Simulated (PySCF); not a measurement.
From one molecule to another.

First species: C7H7BO2.
SMILES: `OB1OCc2ccccc21`

Second species: In(NMe3)Me3, C6H18InN.
Structure used (PBE0-D3(BJ)/def2-SVP), in Å, numbered top down from 1:
```xyz
26
C6H18InN angstrom
In     0.0017    0.0106   -1.3195
N     -0.0095   -0.0089    1.1265
C      0.7379   -1.1797    1.5653
C      0.6238    1.2195    1.5871
C     -1.3962   -0.0794    1.5666
H      0.7720   -1.2491    2.6704
H      1.7671   -1.1285    1.1837
H      0.2686   -2.0902    1.1685
H      1.6509    1.2738    1.2013
H      0.0671    2.0883    1.2091
H      0.6569    1.2696    2.6931
H     -1.9507    0.7916    1.1904
H     -1.8666   -0.9877    1.1655
H     -1.4711   -0.0969    2.6718
C      2.1750    0.0099   -1.5718
H      2.4202    0.1134   -2.6411
H      2.6339   -0.9275   -1.2209
H      2.6546    0.8521   -1.0482
C     -1.0803    1.8920   -1.5937
H     -1.2810    2.0485   -2.6659
H     -0.4988    2.7581   -1.2406
H     -2.0541    1.8915   -1.0789
C     -1.0925   -1.8615   -1.6074
H     -2.1314   -1.7942   -1.2480
H     -0.6038   -2.7140   -1.1101
H     -1.1352   -2.0952   -2.6834
```

Levels: PBE0/def2-SVPD for HOMO energy, LUMO energy, HOMO–LUMO gap and static isotropic polarisability; TDDFT PBE0/def2-SVPD for lowest singlet excitation; TDA PBE0/def2-SVPD for lowest triplet excitation (Tamm–Dancoff). Geometries: PBE0-D3(BJ)/def2-SVP. All species are isolated and taken at one optimised geometry (atoms past krypton carry core potentials, spin–orbit coupling is left out). Electronic properties by PySCF.

Dipoles, sizes and rotational constants follow the conformer. The torsions of the flexible species, by atom-mapped SMILES:
- `[OH:1][B:2]1[O:3][CH2:4][c:5]2[cH:6][cH:7][cH:8][cH:9][c:10]21`: H–O1–B2–O3 0°

```csv
property,column X,column Y
HOMO energy,-7.26 eV,-6.53 eV
LUMO energy,-0.86 eV,0.03 eV
HOMO–LUMO gap,6.40 eV,6.56 eV
lowest singlet excitation,5.19 eV,5.63 eV
lowest triplet excitation (Tamm–Dancoff),3.95 eV,5.35 eV
static isotropic polarisability,96.7 au,124.3 au
```

Q: Which column belongs to which species?

A: Column X is the first species and column Y the second. The first has 17 atoms and 70 electrons, the second 26 and 110.

Q: How does each property change from the first species to the second?

A: HOMO energy +0.73 eV; LUMO energy +0.89 eV; HOMO–LUMO gap +0.16 eV; lowest singlet excitation +0.44 eV; lowest triplet excitation (Tamm–Dancoff) +1.40 eV; static isotropic polarisability +27.6 au.

On the first: The vertical singlet–triplet gap S1 − T1 is 1.24 eV (TDDFT singlet less Tamm–Dancoff triplet; S1: HOMO→LUMO, weight 0.69; T1: HOMO−1→LUMO, weight 0.61, beside HOMO→LUMO+1, weight 0.34). In wavenumbers S1 is 41900 cm⁻¹ (1 eV = 8065.54 cm⁻¹).

On the second: The principal polarisabilities are 122.2, 125.2 and 125.4 au; their mean is the isotropic value. The vertical singlet–triplet gap S1 − T1 is 0.28 eV (TDDFT singlet less Tamm–Dancoff triplet). Atoms past krypton carry effective core potentials; spin–orbit coupling is left out.

Timing: of two timed runs behind this (TDDFT PBE0/def2-SVPD; inputs of 17 to 26 atoms), the shorter took 2.6 min of wall time and the longer 5.1 min, on one thread of Intel Xeon Platinum 8259CL (where recorded). Some hosts were shared, so the times are rough.
